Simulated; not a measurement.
Values are calculated unless marked as measured or tabulated.
All-electron atom: Po72+ in [Ne] 3s2. Code: a radial shooting solver on a logarithmic mesh with Libxc functionals. Model: Dirac Kohn-Sham, PBE, spin-unpolarised, spherical densities, finite nucleus; Fermi nuclear charge, rms radius 5.5628 fm.

Normalised radial functions P(r) = r R(r) (large component), r in bohr:

r,2s1/2,2p1/2,3p1/2
0.0007413,0.7359,0.0908,0.0513
0.00092,0.8584,0.1119,0.0632
0.001133,0.9912,0.1374,0.0776
0.001406,1.1447,0.1708,0.0965
0.001745,1.3127,0.2137,0.1208
0.002165,1.4921,0.2690,0.1520
0.002688,1.6771,0.3407,0.1924
0.003336,1.8581,0.4340,0.2449
0.004107,2.0149,0.5503,0.3102
0.005097,2.1392,0.7064,0.3974
0.006326,2.1965,0.9075,0.5089
0.007851,2.1511,1.1634,0.6495
0.009744,1.9618,1.4828,0.8222
0.01209,1.5866,1.8704,1.0263
0.01489,1.0186,2.3043,1.2453
0.01848,0.2050,2.7995,1.4764
0.02293,-0.8043,3.3003,1.6736
0.02846,-1.9152,3.7399,1.7764
0.03533,-2.9660,4.0282,1.7035
0.04384,-3.7461,4.0676,1.3670
0.05398,-4.0534,3.8035,0.7369
0.067,-3.8101,3.2130,-0.2179
0.08315,-3.0627,2.3944,-1.3330
0.1032,-2.0594,1.5268,-2.3234
0.1281,-1.1213,0.8022,-2.8531
0.1577,-0.4911,0.3441,-2.7363
0.1957,-0.1537,0.1067,-2.0560
0.2429,-0.0329,0.0229,-1.1769
0.3015,-0.0044,0.0031,-0.4899
0.3741,-0.0003,0.0002,-0.1389
0.4643,0.0000,0.0000,-0.0246

2s1/2: eigenvalue -23193 eV, 1 radial node at r = 0.0194 bohr, <r> = 0.0638 bohr, 90 % of the charge inside 0.100 bohr. 2p1/2: eigenvalue -22649 eV, 0 radial nodes, <r> = 0.0521 bohr, 90 % of the charge inside 0.0872 bohr. 3p1/2 (empty): eigenvalue -9321.5 eV, 1 radial node at r = 0.0641 bohr, <r> = 0.144 bohr, 90 % of the charge inside 0.216 bohr.

Time and hardware: the run behind this needed 0.05 s (wall time) on one thread (processor not recorded).
